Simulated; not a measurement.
```yaml
crystal:
  periodic: [false, false, false]
  atoms:
    - {symbol: C, position_ang: [0.365705, 1.096680, -0.718724]}
    - {symbol: B, position_ang: [-1.412388, 0.547682, 0.117016]}
    - {symbol: B, position_ang: [0.383535, 0.714280, 1.284973]}
    - {symbol: C, position_ang: [-0.365661, -1.096637, 0.718815]}
    - {symbol: B, position_ang: [-0.383589, -0.714315, -1.284981]}
    - {symbol: B, position_ang: [1.412332, -0.547761, -0.117239]}
    - {symbol: H, position_ang: [0.733482, 2.199651, -1.441678]}
    - {symbol: H, position_ang: [-2.806266, 1.088317, 0.232738]}
    - {symbol: H, position_ang: [0.762198, 1.419198, 2.553126]}
    - {symbol: H, position_ang: [-0.733486, -2.199658, 1.441667]}
    - {symbol: H, position_ang: [-0.762195, -1.419277, -2.553162]}
    - {symbol: H, position_ang: [2.806320, -1.088174, -0.232565]}
basis:
  gaussian: {orbitals: "6-31++G**", fitting: {mean_field: def2-universal-jkfit}, nuclear_model: gaussian}
magnetization: {spin_polarized: true, initial_magnetization: 0}
hamiltonian: {xc: {name: r2SCAN50}, dispersion: d3bj}
scf: {lower_state_search: off}
output: {forces: true}
```

```sh
$ dft run in.yaml --threads 4 --pin off --events-out ev --progress --plain --max-ram 8704MiB
```

Shortened log:

```
Warning: the engine holds no damping parameters fitted to this dispersion correction and functional, so the run takes those fitted to r2scan50 beside the three-body term, which d3bj leaves out (hamiltonian.dispersion, under Limitations)
Functional definition: r2SCAN50
558 factors; integrals over basis functions are off by at most 3.6e-1 eV
mean field evaluation 1: about -4853.5406 eV, gradient 2.9e1 eV
mean field evaluation 2: about -4852.1423 eV, gradient 3.3e1 eV
mean field evaluation 4: about -4859.1868 eV, gradient 1.9e0 eV
mean field evaluation 8: about -4859.2061 eV, gradient 1.4e-2 eV
mean field evaluation 16: about -4859.2061 eV, gradient 4.4e-6 eV
mean field -4859.20607076 eV, -178.5725294122 hartree, gradient 4.4e-6 eV, S^2 0.000000; 0 other end points of the search recorded, 0 dependent functions left out
reference -4859.20610892 eV, -178.5725308147 hartree; 19, 19 occupied and 131, 131 virtual orbitals, 558 factors
Total energy: -4859.35243008 eV, -178.5779080182 hartree
Atom 0 at     0.365705     1.096680    -0.718724 Å, force    -0.857112    -2.570708     1.685299 eV/Å
Atom 1 at    -1.412388     0.547682     0.117016 Å, force     2.652160    -1.028269    -0.219636 eV/Å
Atom 2 at     0.383535     0.714280     1.284973 Å, force    -0.720257    -1.341518    -2.413188 eV/Å
Atom 3 at    -0.365661    -1.096637     0.718815 Å, force     0.857357     2.570980    -1.684799 eV/Å
Atom 4 at    -0.383589    -0.714315    -1.284981 Å, force     0.720184     1.341102     2.412777 eV/Å
Atom 5 at     1.412332    -0.547761    -0.117239 Å, force    -2.652013     1.028765     0.220291 eV/Å
Atom 6 at     0.733482     2.199651    -1.441678 Å, force    -1.409695    -4.227713     2.771110 eV/Å
Atom 7 at    -2.806266     1.088317     0.232738 Å, force     3.979979    -1.543726    -0.330481 eV/Å
Atom 8 at     0.762198     1.419198     2.553126 Å, force    -1.081236    -2.012773    -3.620994 eV/Å
Atom 9 at    -0.733486    -2.199658     1.441667 Å, force     1.409900     4.227925    -2.770675 eV/Å
Atom 10 at    -0.762195    -1.419277    -2.553162 Å, force     1.081060     2.012923     3.621080 eV/Å
Atom 11 at     2.806320    -1.088174    -0.232565 Å, force    -3.980326     1.543012     0.329215 eV/Å
Dipole moment:     0.000029     0.000030     0.000058 e Å
Checks for a lower state left out: stability, starts, cluster_reference, orbital_swaps, neighbouring_geometries, increment
```

Run time 2.5 s (4 threads of Arm Neoverse V2 on a shared host).

The 6-31G sets use Cartesian d functions.
